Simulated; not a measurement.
Nudged elastic band run: AlBrF2H2

Input:

```yaml
crystal:
  periodic: [false, false, false]
  atoms:
    - { symbol: Al, position_ang: [-0.022262, 0.050617, 0.025854] }
    - { symbol: F, position_ang: [0.003733, 0.408177, 1.666187] }
    - { symbol: F, position_ang: [1.443069, 0.135691, -0.758118] }
    - { symbol: H, position_ang: [-1.362453, 0.096428, -0.775341] }
    - { symbol: Br, position_ang: [0.067338, -2.618538, 0.948556] }
    - { symbol: H, position_ang: [0.148775, -1.829775, 2.146763] }
basis:
  gaussian: { orbitals: def2-SVP }
hamiltonian:
  xc: b3lyp
neb:
  order_check: false
  images: 7
  f_tol: 0.05
  max_iterations: 60
  final_atoms:
    - { symbol: Al, position_ang: [-0.02476858, -0.44347054, -0.1015926] }
    - { symbol: F, position_ang: [0.05053215, -0.02386995, 1.85543521] }
    - { symbol: F, position_ang: [1.44284099, 0.16995242, -0.59817539] }
    - { symbol: H, position_ang: [-1.36571201, 0.15477245, -0.63301284] }
    - { symbol: Br, position_ang: [0.0492556, -2.6702735, 0.59974595] }
    - { symbol: H, position_ang: [0.12605185, -0.9445109, 2.13150067] }
  initial_path:
    images:
      - { positions_ang: [[-0.022262, 0.050617, 0.025854], [0.003733, 0.408177, 1.666187], [1.443069, 0.135691, -0.758118], [-1.362453, 0.096428, -0.775341], [0.067338, -2.618538, 0.948556], [0.148775, -1.829775, 2.146763]] }
      - { positions_ang: [[-0.01737125, 0.04014427, 0.02201188], [0.00377558, 0.29996042, 1.76219053], [1.44681597, 0.10798098, -0.77836261], [-1.36089345, 0.07716959, -0.77277257], [0.07981334, -2.60741502, 0.91701812], [0.12605981, -1.67524024, 2.10381564]] }
      - { positions_ang: [[-0.0124805, 0.02967153, 0.01816976], [0.00381816, 0.19174384, 1.85819407], [1.45056294, 0.08027097, -0.79860721], [-1.3593339, 0.05791119, -0.77020414], [0.09228867, -2.59629205, 0.88548025], [0.10334463, -1.52070548, 2.06086828]] }
      - { positions_ang: [[-0.00758975, 0.0191988, 0.01432764], [0.00386074, 0.08352727, 1.9541976], [1.45430992, 0.05256095, -0.81885182], [-1.35777435, 0.03865278, -0.76763571], [0.10476401, -2.58516907, 0.85394237], [0.08062944, -1.36617072, 2.01792092]] }
      - { positions_ang: [[-0.002699, 0.00872606, 0.01048552], [0.00390332, -0.02468931, 2.05020114], [1.45805689, 0.02485094, -0.83909643], [-1.35621481, 0.01939437, -0.76506729], [0.11723935, -2.57404609, 0.8224045], [0.05791425, -1.21163597, 1.97497356]] }
      - { positions_ang: [[-0.00821639, -0.10432309, -0.01753401], [0.01556053, -0.02448447, 2.00150966], [1.45425291, 0.06112631, -0.77886617], [-1.35858911, 0.05323889, -0.73205367], [0.10024341, -2.59810294, 0.76673986], [0.07494865, -1.1448547, 2.01410534]] }
      - { positions_ang: [[-0.01373379, -0.21737224, -0.04555354], [0.02721774, -0.02427963, 1.95281818], [1.45044894, 0.09740168, -0.71863591], [-1.36096341, 0.08708341, -0.69904006], [0.08324747, -2.62215979, 0.71107522], [0.09198305, -1.07807343, 2.05323711]] }
      - { positions_ang: [[-0.01925118, -0.33042139, -0.07357307], [0.03887495, -0.02407479, 1.90412669], [1.44664496, 0.13367705, -0.65840565], [-1.36333771, 0.12092793, -0.66602645], [0.06625154, -2.64621665, 0.65541058], [0.10901745, -1.01129216, 2.09236889]] }
      - { positions_ang: [[-0.02476858, -0.44347054, -0.1015926], [0.05053215, -0.02386995, 1.85543521], [1.44284099, 0.16995242, -0.59817539], [-1.36571201, 0.15477245, -0.63301284], [0.0492556, -2.6702735, 0.59974595], [0.12605185, -0.9445109, 2.13150067]] }
```

Launched with:

```bash
$ dft run input.yaml --threads 2 --pin off --max-ram 3072MiB --backend cpu --events-out ev --progress --plain --runs-dir out
```

Output, in part (warnings, iteration lines, the closing report on the highest movable image, with atoms numbered from 0):

```
NEB end point (image 0): max|allowed force component| = 4.753e-3 eV/Å (the criterion of neb.relax_end_points is 1.000e-2)
NEB end point (image 8): max|allowed force component| = 2.285e-2 eV/Å (the criterion of neb.relax_end_points is 1.000e-2)
NEB iter   1: max|band force component| = 2.179e0 eV/Å  barrier→ = 0.8770 eV  barrier← = 0.9538 eV  Δτ_max = 0.1987 Å  (219 SCF iters)
NEB iter   2: max|band force component| = 1.782e0 eV/Å  barrier→ = 0.3109 eV  barrier← = 0.3878 eV  Δτ_max = 0.2000 Å  (209 SCF iters)
NEB iter   3: max|band force component| = 2.462e0 eV/Å  barrier→ = 0.4035 eV  barrier← = 0.4803 eV  Δτ_max = 0.1012 Å  (199 SCF iters)
NEB iter   4: max|band force component| = 7.739e-1 eV/Å  barrier→ = 0.2049 eV  barrier← = 0.2817 eV  Δτ_max = 0.0984 Å  (186 SCF iters)
NEB iter   5: max|band force component| = 2.803e-1 eV/Å  barrier→ = 0.1415 eV  barrier← = 0.2183 eV  CI = image 5  Δτ_max = 0.0479 Å  (185 SCF iters)
NEB iter   6: max|band force component| = 2.153e-1 eV/Å  barrier→ = 0.1530 eV  barrier← = 0.2299 eV  CI = image 5  Δτ_max = 0.0385 Å  (188 SCF iters)
NEB iter   7: max|band force component| = 1.086e-1 eV/Å  barrier→ = 0.1521 eV  barrier← = 0.2289 eV  CI = image 5  Δτ_max = 0.0210 Å  (187 SCF iters)
NEB iter   8: max|band force component| = 4.276e-2 eV/Å  barrier→ = 0.1517 eV  barrier← = 0.2285 eV  CI = image 5  Δτ_max = 0.0000 Å  (338 SCF iters)
Total energy: -82100.01046312 eV, -3017.1197351338 hartree
Atom 0 at    -0.014945    -0.214390     0.014096 Å, force    -0.012910    -0.000394    -0.032825 eV/Å
Atom 1 at     0.035496     0.029019     1.788460 Å, force     0.018370     0.008013     0.021819 eV/Å
Atom 2 at     1.454292     0.151321    -0.671883 Å, force     0.008541     0.000599     0.014609 eV/Å
Atom 3 at    -1.369603     0.118915    -0.680543 Å, force    -0.008732    -0.004092     0.001170 eV/Å
Atom 4 at     0.080034    -2.588904     0.935710 Å, force     0.002724    -0.010665    -0.002201 eV/Å
Atom 5 at     0.092926    -1.253360     1.868060 Å, force    -0.007993     0.006540    -0.002573 eV/Å
Dipole moment:    -0.230447    -0.165102     0.181762 e Å
```

The forces met the threshold. A vibrational analysis at the climbing image gives one clearly imaginary mode, 552i cm⁻¹: a first-order saddle point. The orbitals stay closed-shell, which can raise the energy where a bond breaks towards radicals; this wasn't checked here.

Final band (atoms are numbered from 1 in the order of the input):

| image | path coordinate (Å) | energy (eV) | Br5–H6 (Å) | F2–H6 (Å) |
| --- | --- | --- | --- | --- |
| 0 | 0.00 | 0.000 | 1.44 | 2.29 |
| 1 | 0.17 | 0.004 | 1.44 | 2.09 |
| 2 | 0.34 | 0.019 | 1.45 | 1.89 |
| 3 | 0.51 | 0.052 | 1.47 | 1.69 |
| 4 | 0.68 | 0.110 | 1.53 | 1.49 |
| 5 | 0.85 | 0.152 | 1.63 | 1.29 |
| 6 | 1.06 | 0.058 | 1.83 | 1.08 |
| 7 | 1.27 | -0.050 | 2.06 | 0.99 |
| 8 | 1.48 | -0.077 | 2.31 | 0.96 |

The run took 80 s on 2 threads of Intel(R) Xeon(R) Platinum 8488C (Sapphire Rapids), with other jobs on the host, peak memory 0.22 GiB.
